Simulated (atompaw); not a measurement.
**Pseudopotential generation for curium (Cm): PAW (atompaw), PBE, scalar-relativistic.**

The input file (atompaw 4.2.0.5):

```
Cm 96
GGA-PBE scalarrelativistic loggrid 2001 logderivrange -6 5 276
7 7 6 5 0 0
7 0 1.5
7 1 0
6 2 1
5 3 7
0 0 0
c
c
c
c
c
v
v
c
c
c
c
v
v
c
c
c
v
c
v
3
2.85 2.40 2.05 2.80
n
n
y
1.35
n
y
2.2
n
custom rrkj gramschmidtortho sinc
bessel
2.30
2.85
2.85
2.85
2.85
2.85
2.85
1.70
PWSCFOUT
UPFDX 0.0125d0 UPFXMIN -7.d0 UPFZMESH 96.d0
END
```

Command:

```bash
atompaw < Cm.input > Cm.log
```

Output (summary file):

```
[... start of the log left out ...]
         rc =    2.8562616811254853
        irc =         1522
   rc_shape =    2.4002655634521326
    rc_vloc =    2.0596096240093207
    rc_core =    2.8167928564597280
   Vloc: truncated form - Vps(r)=A.sin(qr)/r for r<rc
   Projector type: RRKJ pseudization + Gram-Schmidt ortho.
   Sinc^2 compensation charge shape zeroed at   2.4003E+00

 Number of basis functions     8
 No.   n  nodes  l      Energy         Cp coeff         Occ
  1    6    5    0   -0.4345039E+01  0.1000000E+01  0.2000000E+01
  2    7    6    0   -0.5230311E+00  0.6752609E+00  0.1500000E+01
  3    6    4    1   -0.2132650E+01  0.1000000E+01  0.6000000E+01
  4    7    5    1   -0.2346494E+00  0.2563503E+00  0.0000000E+00
  5    6    3    2   -0.3521950E+00  0.1000000E+01  0.1000000E+01
  6  999    4    2    0.1350000E+01 -0.3063262E+01  0.0000000E+00
  7    5    1    3   -0.7244480E+00  0.1000000E+01  0.7000000E+01
  8  999    2    3    0.2200000E+01  0.1040911E+01  0.0000000E+00

 Eigenvalues of overlap operator (in the basis of projectors):
    1       -1.77097867E+03
    2       -2.89959225E+00
    3        2.21748088E-01
    4        2.88078015E-01
    5        1.09943000E+00
    6        4.96588681E+00
    7        1.13431164E+01
    8        7.88946376E+01

The overlap operator has at least one negative eigenvalue!
It might be not positive definite...
Program is stopping.
This probably means that your projectors are too similar
or that your PAW basis is incomplete.
Advice: try to change your input parameters (f.i. : reference energies).
```

The run stopped because the overlap operator built from these waves and projectors is not positive definite.

The run took about 18 s on one core of a shared server CPU.
